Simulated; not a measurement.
Gas-phase electronic energies from the program, PBE0-D4/def2-TZVP geometries. CCSD(T)/CBS is the MP2 limit (def2-TZVPP, def2-QZVPP) plus CCSD(T) − MP2 in def2-TZVPP, frozen cores. This one scheme is used for every species. DFT in def2-TZVPP. HSE06 is defined as in plane-wave codes. For Br outer-core shells are correlated without core-valence functions, which leaves a few kJ/mol of doubt a bond. Scalar relativity is left out up to krypton.

`Cl[Si](Br)(Br)Br` + `N#C[SiH](F)F` → `Br[SiH](Br)Br` + `N#C[Si](F)(F)Cl`  (redistribution)

| level | ΔE (kcal/mol) | difference from CCSD(T)/CBS |
| --- | --- | --- |
| B97M-V | -3.0 | -1.2 |
| HSE06-D4 | -2.1 | -0.3 |
| B2PLYP | -2.3 | -0.5 |
| PBE-QIDH | -2.2 | -0.4 |
| BLYP | -2.7 | -0.9 |
| r2SCAN | -2.9 | -1.1 |
| r2SCAN0 | -3.0 | -1.2 |
| CAM-B3LYP | -2.8 | -1.0 |
| RPA@PBE/def2-TZVPP | -2.1 | -0.3 |
| HF/def2-SVP | -2.9 | -1.1 |
| CCSD/def2-TZVPP | -2.7 | -0.9 |
| CCSD(T)/def2-TZVPP | -2.4 | -0.6 |
| HF/def2-QZVPP | -3.7 | -1.9 |
| MP2/def2-QZVPP | -0.9 | 0.9 |
| MP2/CBS(def2) | -0.6 | 1.2 |
| CCSD/CBS(def2) | -2.0 | -0.2 |
| CCSD(T)/CBS | -1.8 | 0 |

Largest T1 diagnostic among the species: 0.013.

In def2-TZVPP, CCSD(T) changes the Hartree–Fock value by +1.2 kcal/mol (the triples alone add +0.2 kcal/mol) and MP2 changes it by +2.4 kcal/mol. The D4 term adds +1.2 kcal/mol with B3LYP and +0.6 kcal/mol with PBE0; it sums over pairs of atoms, weighted by their polarisabilities, and B3LYP, whose exchange is more repulsive, gets the larger term.

B3LYP here is the variant with VWN-RPA as its local correlation; programs differ in this.

CCSD(T)/CBS has its own doubt, a few kJ/mol and more with outer-core shells, so smaller differences from it don't rank the levels.

Wall times of runs on species here (5 to 6 atoms): PBE0-D4/def2-TZVPP single point (4 runs), 1.8 to 8.5 s each on 2 to 4 threads; CCSD(T)/def2-QZVPP single point, 2.7 min on one NVIDIA H100 GPU, with 2 threads. They ran on various AMD EPYC, Arm Neoverse and Intel Xeon processors (where recorded). Some hosts and some GPUs were shared, so the times are rough. The program was a development build.
